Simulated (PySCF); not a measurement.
I₃Zr (SMILES [I][Zr]([I])[I]), doublet, at a GFN2-xTB geometry (such geometries of metal compounds can be far from the true shape) (the multiplicity is a formal guess) (all electrons, no relativity).

PySCF was given this input:
```python
from pyscf import gto, scf, dft

mol = gto.M(
    atom='''
Zr   -0.36838690    0.35251267    0.73412604
I    -1.91094093   -1.65624311   -0.43739609
I     0.06579663    2.21046464   -1.30217845
I     2.12317215   -0.82026883    1.18551715
''',
    basis='3-21g',
    spin=1,
    verbose=4,
    symmetry=True,
)

mf = dft.UKS(mol)
mf.xc = 'r2scan'
mf.kernel()
mf.analyze()
```

Problem. What does this run give for the number of basis functions, HOMO energy?

Solution. 
```json
{
  "number_of_basis_functions": "129",
  "HOMO energy": "-5.24 eV"
}
```

These values belong to the state on which the SCF converged, which isn't shown to be the lowest.
